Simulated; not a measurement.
Consider the formal exchange of groups at the Se–Si bond: `CC[SiH2][SeH]` + `CC=N` → `CC(=N)[SeH]` + `CC[SiH3]`.

Calculated with an electronic-structure code (gas phase, PBE0-D4/def2-TZVP geometries, no zero-point term in ΔE). CCSD(T)/CBS adds triple-zeta CCSD(T) − MP2 to the extrapolated MP2 energy (def2 sets, frozen cores). DFT in def2-TZVPP. B3LYP here is the variant with VWN-RPA as its local correlation; programs differ in this. For Se outer-core shells are correlated without core-valence functions, which leaves a few kJ/mol of doubt a bond. Scalar relativity is left out up to krypton. Each species was taken in one conformer, which may not be the lowest.

(1) Is it downhill or uphill in electronic energy at CCSD(T)/CBS, and by how much? (Estimate.)

(2) What do these levels give: r2SCAN-D4, B2PLYP, PBE, PBE0, B3LYP, HF/def2-TZVPP, CCSD/def2-TZVPP, HF/def2-QZVPP, MP2/def2-QZVPP, SCS-MP2/def2-QZVPP, HF/CBS(def2), CCSD/CBS(def2)? (Estimate.)

Largest T1 diagnostic among the species: 0.012.

## Answers

(1) The program gave: Uphill: ΔE = +87.8 kJ/mol.

(2) The calculation gave: r2SCAN-D4 78.3, B2PLYP 81.0, PBE 76.3, PBE0 85.1, B3LYP 80.1, HF/def2-TZVPP 96.0, CCSD/def2-TZVPP 86.2, HF/def2-QZVPP 95.8, MP2/def2-QZVPP 84.6, SCS-MP2/def2-QZVPP 84.1, HF/CBS(def2) 95.8, CCSD/CBS(def2) 91.4 kJ/mol.

From PBE to PBE0 (25 % exact exchange), in def2-TZVPP and without D4, ΔE moves by +8.7 kJ/mol. In def2-TZVPP, CCSD(T) changes the Hartree–Fock value by −13.4 kJ/mol (the triples alone add −3.6 kJ/mol) and MP2 changes it by −14.2 kJ/mol.

Wall times of runs on species here (8 to 12 atoms): PBE0-D4/def2-TZVPP single point (4 runs), 1.1 to 3.2 s each; MP2/def2-QZVPP single point (4 runs), 6.5 to 26 s each; PBE0-D4/def2-TZVP relaxation (4 runs), 15 to 25 s each; PBE0-D4/def2-TZVP vibrational analysis (3 runs), 29 s to 1.7 min each. They ran on 2 to 4 threads of Arm Neoverse V2 (where recorded). Some hosts were shared, and the program was a development build.
